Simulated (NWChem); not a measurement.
|  | SMILES | formula | geometry optimised at |
|---|---|---|---|
| A | C[O][Ge][I] | CH3GeIO, singlet | PBE0/def2-SVP |
| B | C[O][GeH] | CH4GeO, singlet | PBE0/def2-SVP |
| C | [F][Zr]([F])([Cl])[Cl] | ZrCl2F2 | PBE0/def2-SVP |
| D | C[O][Ge][Cl] | CH3ClGeO, singlet | PBE0/def2-SVP |

Rank by lowest singlet excitation energy, lowest first, as NWChem gives it at CAM-B3LYP/def2-SVPD, TDA; def2 core potentials past Kr. Flexible species stand in one conformer each, which need not be the lowest.

B (3.41 eV), A (3.87 eV), D (4.89 eV), C (6.39 eV)
